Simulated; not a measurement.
Several starts with the same atoms were relaxed. [BH4]−. Multiplicity 1 throughout.

Level of theory: frozen-core CCSD(T)/def2-TZVPD, restricted.

|  | start | first stationary point | final structure | point group | ΔE (kcal/mol) |
|---|---|---|---|---|---|
| A | square pyramidal with the centre at the apex | saddle of order 3 (C4v; four-coordinate with largest angles of 99° and 99°; against the end: sorted bond angles differing by up to 44°) | same bonds, tetrahedral | Td | 0.0 |
| B | trigonal monopyramidal | minimum | same bonds, tetrahedral | Td | 0.0 |
| C | square planar | minimum | same bonds, tetrahedral | Td | 0.0 |
| D | seesaw | minimum | same bonds, tetrahedral | Td | 0.0 |
| E | tetrahedral | minimum | same bonds, tetrahedral | Td | 0.0 |

A symmetric start tends to keep its symmetry and may stop on a saddle point; such points were followed down their imaginary modes. ΔE is the electronic energy of the final structure above the lowest one found. Bonds are judged by distance (1.2 times the sum of covalent radii, 1.32 for bridging hydrogen, 1.5 where pieces are held stiffly; atoms across a flat four-ring of two O, N, S or halogen bridges, and doubly bridged s-block atoms, are not joined). An optimiser finds the nearest stationary point, so a lower structure may exist.
C: The run left the plane of its flat start without a push: numerical noise or an electronic solution of lower symmetry broke it.
